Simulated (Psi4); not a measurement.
Here is a job for Psi4.
```
memory 2 GB

molecule mol {
1 1
O    -0.996704   -0.486791   -0.020502
C     0.162609    0.529378   -0.007031
O     1.224370    0.115755    0.112384
H    -0.703626   -1.428893   -0.052034
H    -0.301851    1.512574   -0.077054
H    -1.791505   -0.291660   -0.563782
}

set {
  basis 6-31g**
  reference rhf
}

energy('ccsd(t)')
print_variables()
```

Question: Estimate the number of basis functions that CCSD(T)/6-31G** (Psi4) returns for this input.

Answer: 60

Question: Predict the total energy from CCSD(T)/6-31G**.

Answer: -189.562895 Ha

Question: Estimate the nuclear repulsion energy that CCSD(T)/6-31G** returns for this input.

Answer: 75.6051 Eh

Question: Give the MP2 correlation energy at the level CCSD(T)/6-31G**.

Answer: -0.5063 Eh

Question: What coupled-cluster correlation energy (without the perturbative part) does CCSD(T)/6-31G** give?

Answer: -0.5184 Eh
